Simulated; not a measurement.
`CSP` + `N[CH2][GeH3]` → `CN[CH2][GeH3]` + `PS`  (substitution at a C–S bond)

Gas-phase electronic energies from the program, PBE0-D4/def2-TZVP geometries. CBS: MP2 limit from def2 TZ/QZ plus the TZ coupled-cluster correction, frozen cores. This one scheme is used for every species. DFT in def2-TZVPP. B3LYP here is the variant with VWN-RPA as its local correlation; programs differ in this. For Ge outer-core shells are correlated without core-valence functions, which leaves a few kJ/mol of doubt a bond. Scalar relativity is left out up to krypton. Each species was taken in one conformer, which may not be the lowest.

| level | ΔE (kJ/mol) | difference from CCSD(T)/CBS |
| --- | --- | --- |
| r2SCAN-D4 | 17.6 | 0.6 |
| B3LYP-D4 | 16.1 | -0.9 |
| ωB97M-V | 16.1 | -0.9 |
| PBE | 17.9 | 0.9 |
| HF/def2-TZVPP | 11.7 | -5.3 |
| MP2/def2-TZVPP | 16.9 | -0.1 |
| SCS-MP2/def2-TZVPP | 15.0 | -2.0 |
| CCSD(T)/def2-TZVPP | 13.4 | -3.6 |
| MP2/def2-QZVPP | 19.0 | 2.0 |
| MP2/CBS(def2) | 20.6 | 3.6 |
| CCSD(T)/CBS | 17.0 | 0 |

Largest T1 diagnostic among the species: 0.012.

CCSD(T)/CBS has its own doubt, a few kJ/mol and more with outer-core shells, so smaller differences from it don't rank the levels.

Wall times of runs on species here (5 to 13 atoms): PBE0-D4/def2-TZVPP single point (4 runs), 1.1 to 4.1 s each on 2 to 4 threads; PBE0-D4/def2-TZVP vibrational analysis (3 runs), 20 s to 2 min each on 2 threads. They ran on Arm Neoverse V1 or Intel Xeon Platinum 8488C. The hosts were shared, so the times are rough. The program was a development build.
